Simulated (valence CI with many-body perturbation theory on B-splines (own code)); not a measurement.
**Energy levels of Mt93+**

Computed by valence CI with perturbative core correlation (CI+MBPT): six valence electrons over a frozen Dirac-Fock core [Ne], radial functions for each j: 9 s, 9 p, 8 d, 6 f, 3 g, 1 h, with the one-electron correlation potential Σ1, the two-electron term Σ2, the three-electron term Σ3, Breit, model QED; selected CI, second order for the rest, scaled by the run's own slope (own B-spline code, finite nucleus).

The last digits are not significant, and no measured levels were compared; by estimate large intervals hold to a few tenths of a per cent, small ones and those within an open d or f shell to about a per cent. Among the levels kept, up to 1500 cm⁻¹ of a level comes from second order outside the variational space, and about a tenth of that is noise between levels of different J, which matters for small intervals.

Levels 1 to 45 of 49, with energies above the lowest level, (3s^2 3p1/2^2 3p3/2^2) J=2. "Leading %" is the weight of the configuration and term that name the level; weights of strongly mixed levels are sums over their largest components and can fall short, so below about 35 % the name and the second component can differ from the true leading terms, or belong to a minority configuration. In the jj column 3d3/2^4 stands for four electrons in 3d with j = 3/2. Lifetimes count E1, E2, E3, M1 and M2 decay at the calculated energies, and are blank where another channel may lead or the interval is too uncertain; long ones can be off by a factor of two.

```
No.  Configuration  Term  J  E (eV)  Leading %   Second component  Lifetime      g                        Leading jj
  1         3s²3p⁴    ³P  2     0.0         67     33 % 3s²3p⁴ ¹D            1.304      3s^2 3p1/2^2 3p3/2^2 (100 %)
  2         3s²3p⁴    ¹S  0    33.1         66     34 % 3s²3p⁴ ³P   32.3 ms             3s^2 3p1/2^2 3p3/2^2 (100 %)
  3       3s²3p³3d   ³D°  2   391.6         33  19 % 3s²3p³3d ³F°   39.3 ps  1.030  3s^2 3p1/2^2 3p3/2 3d3/2 (100 %)
  4       3s²3p³3d   ³F°  3   405.8         27  22 % 3s²3p³3d ³G°   93.2 ps  1.042  3s^2 3p1/2^2 3p3/2 3d3/2 (100 %)
  5       3s²3p³3d   ³D°  1   407.0         37  27 % 3s²3p³3d ³P°   17.6 ps  1.048  3s^2 3p1/2^2 3p3/2 3d3/2 (100 %)
  6       3s²3p³3d   ³P°  0   407.8         66  23 % 3s²3p³3d ⁵D°   98.0 ms         3s^2 3p1/2^2 3p3/2 3d3/2 (100 %)
  7      3s²3p²3d²    ³F  2   800.4         41  20 % 3s²3p²3d² ⁵G   13.4 ps  0.757      3s^2 3p1/2^2 3d3/2^2 (100 %)
  8      3s²3p²3d²    ³P  0   844.4         60  24 % 3s²3p²3d² ⁵D   9.70 ps             3s^2 3p1/2^2 3d3/2^2 (100 %)
  9       3s²3p³3d   ³F°  4   872.3         52  23 % 3s²3p³3d ⁵D°   1.75 ns  1.222  3s^2 3p1/2^2 3p3/2 3d5/2 (100 %)
 10       3s²3p³3d   ³D°  2   888.4         34  22 % 3s²3p³3d ¹D°    547 fs  1.191  3s^2 3p1/2^2 3p3/2 3d5/2 (100 %)
 11       3s²3p³3d   ³D°  3   915.7         48  15 % 3s²3p³3d ³F°    206 fs  1.203  3s^2 3p1/2^2 3p3/2 3d5/2 (100 %)
 12       3s²3p³3d   ³D°  1   936.0         31  29 % 3s²3p³3d ³P°    319 fs  1.060  3s^2 3p1/2^2 3p3/2 3d5/2 (100 %)
 13      3s²3p²3d²    ³F  3  1291.6         34  19 % 3s²3p²3d² ⁵G    359 fs  1.053  3s^2 3p1/2^2 3d3/2 3d5/2 (100 %)
 14      3s²3p²3d²    ³P  2  1309.2         23  19 % 3s²3p²3d² ³F    337 fs  1.141  3s^2 3p1/2^2 3d3/2 3d5/2 (100 %)
 15      3s²3p²3d²    ¹G  4  1314.2         27  22 % 3s²3p²3d² ³H    334 fs  1.025  3s^2 3p1/2^2 3d3/2 3d5/2 (100 %)
 16      3s²3p²3d²    ³P  1  1320.1         38  29 % 3s²3p²3d² ⁵D    324 fs  1.477  3s^2 3p1/2^2 3d3/2 3d5/2 (100 %)
 17      3s²3p²3d²    ³F  4  1795.8         35  13 % 3s²3p²3d² ⁵D    182 fs  1.166      3s^2 3p1/2^2 3d5/2^2 (100 %)
 18      3s²3p²3d²    ³P  2  1813.0         23  16 % 3s²3p²3d² ¹D    167 fs  1.176      3s^2 3p1/2^2 3d5/2^2 (100 %)
 19      3s²3p²3d²    ³P  0  1855.3         62  20 % 3s²3p²3d² ¹S    154 fs             3s^2 3p1/2^2 3d5/2^2 (100 %)
 20         3s²3p⁴    ³P  1  2530.4        100                      5.38 ps  1.474        3s^2 3p1/2 3p3/2^3 (100 %)
 21         3s²3p⁴    ¹D  2  2543.2         67     33 % 3s²3p⁴ ³P   5.43 ps  1.129        3s^2 3p1/2 3p3/2^3 (100 %)
 22          3s3p⁵   ³P°  2  2874.4         79   8 % 3s²3p³3d ³D°   35.2 fs  1.404         3s 3p1/2^2 3p3/2^3 (79 %)
 23       3s²3p³3d   ⁵D°  1  2890.7         33     16 % 3s3p⁵ ¹P°   99.3 fs  1.138   3s^2 3p1/2 3p3/2^2 3d3/2 (74 %)
 24       3s²3p³3d   ³F°  2  2903.2         40  30 % 3s²3p³3d ⁵D°   1.99 ps  1.036   3s^2 3p1/2 3p3/2^2 3d3/2 (95 %)
 25       3s²3p³3d   ⁵D°  0  2905.8         55  25 % 3s²3p³3d ³P°   5.64 ps         3s^2 3p1/2 3p3/2^2 3d3/2 (100 %)
 26       3s²3p³3d   ³G°  3  2913.8         38  25 % 3s²3p³3d ³F°    591 fs  1.030  3s^2 3p1/2 3p3/2^2 3d3/2 (100 %)
 27       3s²3p³3d   ³D°  1  2917.5         26     22 % 3s3p⁵ ¹P°   46.4 fs  1.083   3s^2 3p1/2 3p3/2^2 3d3/2 (65 %)
 28       3s²3p³3d   ³G°  4  2922.2         50  39 % 3s²3p³3d ¹G°   24.1 ps  1.017  3s^2 3p1/2 3p3/2^2 3d3/2 (100 %)
 29       3s²3p³3d   ³F°  2  2949.3         69  18 % 3s²3p³3d ¹D°    170 fs  0.764   3s^2 3p1/2 3p3/2^2 3d3/2 (98 %)
 30       3s²3p³3d   ³D°  3  2975.3         32  27 % 3s²3p³3d ¹F°   9.00 fs  1.136  3s^2 3p1/2 3p3/2^2 3d3/2 (100 %)
 31       3s²3p³3d   ³D°  2  2994.3         31  22 % 3s²3p³3d ³P°   5.39 fs  1.239   3s^2 3p1/2 3p3/2^2 3d3/2 (86 %)
 32       3s²3p³3d   ³P°  1  3005.9         26  22 % 3s²3p³3d ³D°   6.93 fs  1.211   3s^2 3p1/2 3p3/2^2 3d3/2 (92 %)
 33       3s²3p³3d   ³D°  1  3031.1         23     22 % 3s3p⁵ ¹P°   3.28 fs  1.066   3s^2 3p1/2 3p3/2^2 3d3/2 (67 %)
 34        3s3p⁴3d    ⁵D  2  3242.3         30    23 % 3s3p⁴3d ³D   83.7 fs  1.358   3s 3p1/2^2 3p3/2^2 3d3/2 (93 %)
 35        3s3p⁴3d    ⁵P  1  3248.1         36    19 % 3s3p⁴3d ⁵D   60.8 fs  1.659   3s 3p1/2^2 3p3/2^2 3d3/2 (93 %)
 36        3s3p⁴3d    ⁵D  3  3258.6         27    15 % 3s3p⁴3d ³F   52.8 fs  1.255   3s 3p1/2^2 3p3/2^2 3d3/2 (96 %)
 37        3s3p⁴3d    ³F  4  3263.9         37    22 % 3s3p⁴3d ⁵F   54.7 fs  1.175   3s 3p1/2^2 3p3/2^2 3d3/2 (92 %)
 38        3s3p⁴3d    ³D  1  3284.5         13    11 % 3s3p⁴3d ⁵P   41.9 fs  1.032   3s 3p1/2^2 3p3/2^2 3d3/2 (58 %)
 39      3s²3p²3d²    ⁵G  2  3288.1         20  10 % 3s²3p²3d² ⁵F    125 fs  0.840   3s^2 3p1/2 3p3/2 3d3/2^2 (70 %)
 40        3s3p⁴3d    ³D  1  3301.7         31  26 % 3s²3p²3d² ⁵F   83.2 fs  0.421   3s^2 3p1/2 3p3/2 3d3/2^2 (50 %)
 41      3s²3p²3d²    ³G  3  3302.7         18    14 % 3s3p⁴3d ³G   41.4 fs  0.929   3s^2 3p1/2 3p3/2 3d3/2^2 (54 %)
 42        3s3p⁴3d    ³P  0  3304.0         54  12 % 3s²3p²3d² ³P   35.5 fs          3s 3p1/2^2 3p3/2^2 3d3/2 (70 %)
 43        3s3p⁴3d    ³D  2  3317.4         27    15 % 3s3p⁴3d ¹D   32.0 fs  1.103   3s 3p1/2^2 3p3/2^2 3d3/2 (81 %)
 44      3s²3p²3d²    ³H  4  3327.7         36  17 % 3s²3p²3d² ¹G   23.8 fs  0.969   3s^2 3p1/2 3p3/2 3d3/2^2 (93 %)
 45      3s²3p²3d²    ⁵G  3  3329.2         20  14 % 3s²3p²3d² ³F   9.19 fs  0.954   3s^2 3p1/2 3p3/2 3d3/2^2 (66 %)
```

The ionisation energy to 3s²3p³ ²P°3/2 of the next ion comes out as 14943 eV (NIST: 14900 ± 400 eV (theoretical)). All 49 levels together are meant to be complete up to 3389.0 eV.

The calculation behind this took 6.8 min on one thread of Intel Xeon at 2.3 GHz. The host was shared, so the time is rough.
